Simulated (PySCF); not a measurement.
**One change at a time: excitation energies**

Method: TDDFT PBE0/def2-SVPD, vertical, gas phase, core orbitals frozen in the response in PySCF 2.14.0, density-fitted response routines. Geometries: GFN2-xTB; one conformer of each isolated species. Triplets are in the Tamm–Dancoff approximation.

Parent: `Cc1cnn(C)c1C`, with lowest singlet excitation energy 5.91 eV, HOMO–LUMO gap 6.97 eV, mean static polarisability 83.8 au, HOMO energy -6.44 eV, LUMO energy 0.53 eV, S1–T1 gap 1.41 eV. Its spectrum: 5.91 eV (f 0.000); 6.30 eV (f 0.121); 6.37 eV (f 0.011); 6.63 eV (f 0.001); 6.73 eV (f 0.076).

Give the shifts from the parent for: CH3 replaced by CHO (`Cc1cnn(C)c1C=O`); CH3 replaced by SiH3 (`Cc1cnn([SiH3])c1C`); CH3 replaced by Cl (`Cc1cnn(C)c1Cl`); CH3 replaced by ethynyl (`C#Cc1c(C)cnn1C`); CH3 replaced by F (`Cc1cnn(C)c1F`).

```csv
change,SMILES,Δ S1 (eV),Δ gap (eV),Δ α (au),Δ HOMO (eV),Δ LUMO (eV),Δ S1−T1 (eV)
CH3 replaced by CHO,Cc1cnn(C)c1C=O,-2.08,-1.42,+5.1,-0.96,-2.37,-0.88
CH3 replaced by SiH3,Cc1cnn([SiH3])c1C,-0.11,-0.13,+13.0,-0.14,-0.26,+0.09
CH3 replaced by Cl,Cc1cnn(C)c1Cl,+0.16,+0.18,+1.3,-0.39,-0.21,+0.12
CH3 replaced by ethynyl,C#Cc1c(C)cnn1C,-0.48,-0.92,+12.8,-0.21,-1.12,+0.31
CH3 replaced by F,Cc1cnn(C)c1F,+0.28,+0.39,-11.7,-0.40,-0.01,+0.09
```

S1 falls most with CH3 replaced by CHO (-2.08 eV), and it rises most with CH3 replaced by F (+0.28 eV). S1 is simply the lowest singlet of each species and needn't be the same kind of state throughout. Over these 5 changes the shifts of S1 and of the HOMO–LUMO gap correlate with r = 0.92.

Timing: 6 timed runs behind this (TDDFT PBE0/def2-SVPD; inputs of 15 to 18 atoms) took 39 s to 2.6 min of wall time each (median 58 s), on one thread of Arm Neoverse V1 or Arm Neoverse V2 (where recorded). Some hosts were shared with other jobs.
